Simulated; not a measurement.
Computed order of ionisation of darmstadtium. At each step one electron was removed from each of the four highest sub-shells of the ion before, moves of one valence electron (up to charge 6) and the configuration listed by NIST were tried, and the lowest configuration was kept. Method: Dirac Kohn-Sham, relativistic LDA (MacDonald-Vosko exchange, VWN5 correlation), spin-unpolarised, spherical densities, finite nucleus; Fermi nuclear charge, rms radius of each element as measured or else 0.836 A^(1/3) + 0.57 fm; computed with a radial shooting solver on a logarithmic mesh with Libxc functionals. Sub-shells are occupied by j as written (lower j first in brackets).

species,lowest configuration found,NIST configuration,margin to the next tried (eV),IE (eV),NIST IE (eV),kind
Ds28+,"[Xe] 4f14 5d10 5f(5/2: 3, 7/2: 0) 6s1",-,3.145,743.93,-,
Ds29+,"[Xe] 4f14 5d10 5f(5/2: 3, 7/2: 0)",-,6.641,781.88,-,
Ds30+,"[Xe] 4f14 5d10 5f(5/2: 2, 7/2: 0)",-,189.21,819.18,-,
Ds31+,"[Xe] 4f14 5d10 5f(5/2: 1, 7/2: 0)",-,190.03,857.00,-,
Ds32+,[Xe] 4f14 5d10,same,190.80,1086.9,1087,theory
Ds33+,"[Xe] 4f14 5d(3/2: 4, 5/2: 5)",same,34.129,1127.2,1125,theory
Ds34+,"[Xe] 4f14 5d(3/2: 4, 5/2: 4)",same,34.686,1167.8,1165,theory
Ds35+,"[Xe] 4f14 5d(3/2: 4, 5/2: 3)",same,35.249,1208.8,1208,theory
Ds36+,"[Xe] 4f14 5d(3/2: 4, 5/2: 2)",same,35.817,1250.2,1250,theory
Ds37+,"[Xe] 4f14 5d(3/2: 4, 5/2: 1)",same,36.390,1291.9,1290,theory
Ds38+,"[Xe] 4f14 5d(3/2: 4, 5/2: 0)",same,36.970,1371.4,1369,theory
Ds39+,"[Xe] 4f14 5d(3/2: 3, 5/2: 0)",same,158.02,1415.0,1412,theory

Reference values: NIST Atomic Spectra Database (exp. = measured, semi-emp. = semi-empirical, theory = theoretical value adopted there). Spin polarisation and multiplet splitting are left out, so open shells lie too high by an amount that depends on their filling.

Beside tabulated values, note that spin-unpolarised runs miss the spin-polarisation part of the exchange energy of open shells.

Timing: 13 timed runs behind this needed 0.1 to 0.13 s of wall time each (median 0.11 s), on one thread (processor not recorded).
